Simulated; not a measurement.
The numbers below are computed, except where a source is named.
All-electron atom: Fm III in [Rn] 5f12 (the NIST ground configuration).

Code: a radial shooting solver on a logarithmic mesh with Libxc functionals. Model: scalar-relativistic Kohn-Sham, LDA (Slater exchange, Perdew-Wang correlation), spin-unpolarised, spherical densities, point nucleus.

Energy parts (eV):
| part | energy |
|---|---|
| total | -944674.16 |
| kinetic | 1160608.52 |
| electron-nucleus | -2436677.95 |
| Hartree | 345927.06 |
| exchange-correlation | -14531.79 |

Orbitals (lengths in bohr, moments of r in powers of bohr):
orbital  occ.  eigenvalue (eV)       <r^4>
1s          2        -142904.6   1.230e-07
2s          2        -27624.62  0.00001613
2p          6        -22153.92  0.00001626
3s          2        -7164.164   0.0005683
3p          6        -5676.527   0.0007317
3d         10        -4560.926   0.0005722
4s          2        -1919.544     0.01103
4p          6        -1436.078     0.01615
4d         10        -1011.396     0.01982
4f         14        -581.5379     0.02010
5s          2        -452.2738      0.1785
5p          6        -296.8452      0.3066
5d         10        -151.3017      0.5935
6s          2         -75.2949       4.414
6p          6         -39.9739       12.53
5f         12         -19.9532       5.234

The highest occupied level is 5f at -19.953 eV. The density falls to 0.001 e/bohr^3 at r = 3.49 bohr.

The run behind this took 0.22 s on one thread (processor not recorded).
